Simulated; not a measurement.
Values are calculated unless marked as measured or tabulated.
Isoelectronic series with 92 electrons, all held in the configuration [Rn] 5f3 6d1 7s2, which need not be the ground one along the series. Code: a radial shooting solver on a logarithmic mesh with Libxc functionals. Model: scalar-relativistic Kohn-Sham, PBE, spin-unpolarised, spherical densities, finite nucleus; Fermi nuclear charge, rms radius of each element as measured or else 0.836 A^(1/3) + 0.57 fm. Total energies (hartree) and orbital eigenvalues (Ry):

ion    E (hartree)         6d         5f
U      -27961.3945   -0.17142   -0.24675
Np+    -28747.9456   -0.72579   -1.12196
Pu2+   -29547.8503   -1.41841   -2.19122
Am3+   -30363.2450   -2.21904   -3.41142
Cm4+   -31194.2807   -3.11384   -4.76315
Bk5+   -32040.0279   -4.09481   -6.23525
Cf6+   -32901.0190   -5.15666   -7.82020
Es7+   -33777.8497   -6.29559   -9.51262
Fm8+   -34670.3671   -7.50880  -11.30849
Md9+   -35579.3313   -8.79405  -13.20458
No10+  -36504.7897  -10.14958  -15.19836
Lr11+  -37446.5320  -11.57399  -17.28780
Rf12+  -38405.8350  -13.06602  -19.47101
Db13+  -39382.5657  -14.62469  -21.74656

Run times: 14 timed runs behind this took 0.24 to 0.26 s of wall time each (median 0.25 s), on one thread (processor not recorded).
